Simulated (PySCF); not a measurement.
Species: C4H4N2S.
Atom-mapped SMILES: `[CH2:1]=[CH:2][c:3]1[cH:4][n:5][n:6][s:7]1`

Cartesian coordinates in Å at the GFN2-xTB level; atoms count from 1:
```
atom  x, y, z in Å
C1    -2.003   -0.222    0.614
C2    -0.887    0.486    0.475
C3     0.321   -0.016   -0.120
C4     1.526    0.640   -0.305
N5     2.459   -0.113   -0.892
N6     2.096   -1.281   -1.179
S7     0.528   -1.608   -0.753
H8    -2.884    0.198    1.067
H9    -2.068   -1.244    0.277
H10   -0.835    1.511    0.817
H11    1.751    1.652   -0.026
```

NICS is the negative of the GIAO shielding at a point without a nucleus: at the ring centre (0) and 1 Å above and below it (1); zz is the component along the ring normal. Level: GIAO PBE0/pcSseg-1 (PySCF, non-relativistic, gas phase) on the GFN2-xTB geometry, one conformer.

Ring bond lengths (Å), with Mayer bond orders in brackets: C3–C4 1.385 (1.41), C4–N5 1.335 (1.30), N5–N6 1.257 (1.53), N6–S7 1.657 (1.12), S7–C3 1.726 (1.21).

Q: Give the NICS values of each ring in ppm.

A: 
```json
{"ring": "C3–C4–N5–N6–S7", "type": "5-membered ring with 2 N and S; formal bonds all aromatic", "NICS(0)": "-10.8", "NICS(1), two faces": "-12.2 / -12.2", "NICS(1)zz, two faces": "-28.8 / -28.8", "rms pucker (Å)": "0.00", "centre to ring atoms, mean (Å)": "1.25"}
```

Q: What can be read from them?

A: 
- C3–C4–N5–N6–S7: mean NICS(1)zz -28.8 ppm, shielded, aromatic by this magnetic criterion (flat ring, no four-coordinate atom).

Q: At the second NICS(1) probe listed for ring C3–C4–N5–N6–S7, 1 Å off the ring, what do the in-plane components average?

A: The isotropic value is a third of the trace: (3 × -12.2 − (-28.8))/2 = -3.9 ppm.

Q: Give the inner angles of the rings and the Hirshfeld charges of the ring atoms.

A: 
- C3–C4–N5–N6–S7: C3 106.5° (-0.026 e), C4 113.6° (-0.024 e), N5 115.0° (-0.104 e), N6 113.5° (-0.121 e), S7 91.5° (+0.178 e); sum 540.0° against 540° for a flat convex ring.

Q: What are the shieldings of the ring atoms and their hydrogens in the same run (means over atoms taken as equivalent)?

A: 
```json
{"atoms": "C3", "environment": "substituted aromatic carbon", "σ isotropic (ppm)": "18.3", "principal values of the symmetric part, first atom (ppm)": "-58.6, 0.9, 112.7"}
{"atoms": "C4", "environment": "aromatic CH next to a ring nitrogen", "σ isotropic (ppm)": "41.9", "principal values of the symmetric part, first atom (ppm)": "-21.5, 46.9, 100.3"}
{"atoms": "N5", "environment": "pyridine-type nitrogen", "σ isotropic (ppm)": "-211.8", "principal values of the symmetric part, first atom (ppm)": "-605.9, -198.4, 168.9"}
{"atoms": "N6", "environment": "pyridine-type nitrogen", "σ isotropic (ppm)": "-186.9", "principal values of the symmetric part, first atom (ppm)": "-520.7, -173.9, 133.7"}
{"atoms": "S7", "environment": "ring sulfur", "σ isotropic (ppm)": "-13.7", "principal values of the symmetric part, first atom (ppm)": "-480.9, 204.5, 235.1"}
{"atoms": "H11", "environment": "aromatic hydrogen", "σ isotropic (ppm)": "23.24", "principal values of the symmetric part, first atom (ppm)": "21.0, 21.1, 27.6"}
```

Run time: the PBE0/pcSseg-1 NMR shielding run behind this (11 atoms in its input) needed 55 s of wall time on one thread (processor not recorded).
